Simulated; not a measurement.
Reactions of `F[CH](F)[GeH2][SiH3]`.

Program: an electronic-structure code. Geometries: PBE0-D4/def2-TZVP. ΔE: electronic, gas phase. CCSD(T)/CBS is the MP2 limit (def2-TZVPP, def2-QZVPP) plus CCSD(T) − MP2 in def2-TZVPP, frozen cores. This one scheme is used for every species. Functionals use def2-TZVPP. def2 core potentials past Kr. For Br, Ge, I outer-core shells are correlated without core-valence functions, which leaves a few kJ/mol of doubt a bond. Scalar relativity is left out up to krypton. Each species was taken in one conformer, which may not be the lowest.

```json
{"reaction": "`F[CH](F)[GeH2][SiH3]` + `F[SiH2]N[SiH3]` → `F[SiH2]N([SiH3])[SiH3]` + `F[CH](F)[GeH3]`", "r2SCAN-D4 (kcal/mol)": "-6.6", "ωB97M-V (kcal/mol)": "-8.0", "CCSD/CBS(def2) (kcal/mol)": "-8.0", "MP2/CBS(def2) (kcal/mol)": "-9.2", "CCSD(T)/CBS(def2) (kcal/mol)": "-7.9"}
{"reaction": "`F[CH](F)[GeH2][SiH3]` + `O[Si]Br` → `[SiH3]O[Si]Br` + `F[CH](F)[GeH3]`", "r2SCAN-D4 (kcal/mol)": "-16.9", "ωB97M-V (kcal/mol)": "-18.4", "CCSD/CBS(def2) (kcal/mol)": "-19.2", "MP2/CBS(def2) (kcal/mol)": "-19.7", "CCSD(T)/CBS(def2) (kcal/mol)": "-18.6"}
{"reaction": "`F[CH](F)[GeH2][SiH3]` + `O[CH2][ZnH]` → `[SiH3]O[CH2][ZnH]` + `F[CH](F)[GeH3]`", "r2SCAN-D4 (kcal/mol)": "-16.5", "ωB97M-V (kcal/mol)": "-18.4", "CCSD/CBS(def2) (kcal/mol)": "-18.6", "MP2/CBS(def2) (kcal/mol)": "-19.4", "CCSD(T)/CBS(def2) (kcal/mol)": "-18.0"}
{"reaction": "`F[CH](F)[GeH2][SiH3]` + `C=CC(C)=S` → `C=CC([SiH3])=S` + `[CH3][GeH2][CH](F)F`", "r2SCAN-D4 (kcal/mol)": "5.2", "ωB97M-V (kcal/mol)": "4.0", "CCSD/CBS(def2) (kcal/mol)": "3.7", "MP2/CBS(def2) (kcal/mol)": "2.1", "CCSD(T)/CBS(def2) (kcal/mol)": "3.3"}
{"reaction": "`F[CH](F)[GeH2][SiH3]` + `O[Si](O)(Cl)Cl` → `O[Si](Cl)(Cl)O[SiH3]` + `F[CH](F)[GeH3]`", "r2SCAN-D4 (kcal/mol)": "-18.9", "ωB97M-V (kcal/mol)": "-20.3", "CCSD/CBS(def2) (kcal/mol)": "-21.2", "MP2/CBS(def2) (kcal/mol)": "-21.5", "CCSD(T)/CBS(def2) (kcal/mol)": "-20.4"}
{"reaction": "`F[CH](F)[GeH2][SiH3]` + HI → `FC(F)I` + `[SiH3][GeH3]`", "r2SCAN-D4 (kcal/mol)": "3.2", "ωB97M-V (kcal/mol)": "5.1", "CCSD/CBS(def2) (kcal/mol)": "5.1", "MP2/CBS(def2) (kcal/mol)": "3.7", "CCSD(T)/CBS(def2) (kcal/mol)": "4.5"}
{"reaction": "`F[CH](F)[GeH2][SiH3]` + `C[SiH2]BO` → `C[SiH2]BO[SiH3]` + `F[CH](F)[GeH3]`", "r2SCAN-D4 (kcal/mol)": "-12.5", "ωB97M-V (kcal/mol)": "-13.9", "CCSD/CBS(def2) (kcal/mol)": "-14.7", "MP2/CBS(def2) (kcal/mol)": "-15.0", "CCSD(T)/CBS(def2) (kcal/mol)": "-14.0"}
{"reaction": "`F[CH](F)[GeH2][SiH3]` + `CC(N)N` → `CC(N)N[SiH3]` + `F[CH](F)[GeH3]`", "r2SCAN-D4 (kcal/mol)": "-5.0", "ωB97M-V (kcal/mol)": "-6.5", "CCSD/CBS(def2) (kcal/mol)": "-5.9", "MP2/CBS(def2) (kcal/mol)": "-6.9", "CCSD(T)/CBS(def2) (kcal/mol)": "-5.7"}
{"reaction": "`F[CH](F)[GeH2][SiH3]` + `OC(F)CF` → `FCC(F)OC(F)F` + `[SiH3][GeH3]`", "r2SCAN-D4 (kcal/mol)": "-2.8", "ωB97M-V (kcal/mol)": "-2.5", "CCSD/CBS(def2) (kcal/mol)": "-2.0", "MP2/CBS(def2) (kcal/mol)": "-0.7", "CCSD(T)/CBS(def2) (kcal/mol)": "-1.6"}
{"reaction": "`F[CH](F)[GeH2][SiH3]` + `CCOB(Cl)Cl` → `[SiH3][GeH2][B](Cl)Cl` + `CCOC(F)F`", "r2SCAN-D4 (kcal/mol)": "25.4", "ωB97M-V (kcal/mol)": "26.8", "CCSD/CBS(def2) (kcal/mol)": "26.0", "MP2/CBS(def2) (kcal/mol)": "26.4", "CCSD(T)/CBS(def2) (kcal/mol)": "25.7"}
```

Largest T1 diagnostic: 0.017, for `C=CC([SiH3])=S`.

Wall times of runs on species here (2 to 15 atoms): PBE0-D4/def2-TZVPP single point (25 runs), 0.35 to 39 s each on 2 to 4 threads, plus one NVIDIA H100 GPU for 3 of the runs; CCSD(T)/def2-QZVPP single point (2 runs), 2.6 to 13 s each on 2 threads, plus one NVIDIA H100 GPU for one of the runs; B97M-V/def2-TZVPP single point (16 runs), 0.9 to 86 s each on 2 to 4 threads; MP2/def2-QZVPP single point (21 runs), 3.2 to 66 s each on 2 to 4 threads, plus one NVIDIA H100 GPU for 5 of the runs; PBE0-D4/def2-TZVP relaxation (25 runs), 2 s to 2.8 min each on 2 to 4 threads, plus one NVIDIA H100 GPU for 6 of the runs; PBE0-D4/def2-TZVP vibrational analysis (15 runs), 3.6 s to 3.6 min each on 2 to 4 threads, plus one NVIDIA H100 GPU for one of the runs. They ran on various AMD EPYC, Arm Neoverse and Intel Xeon processors (where recorded). Some hosts and some GPUs were shared, and the program was a development build.
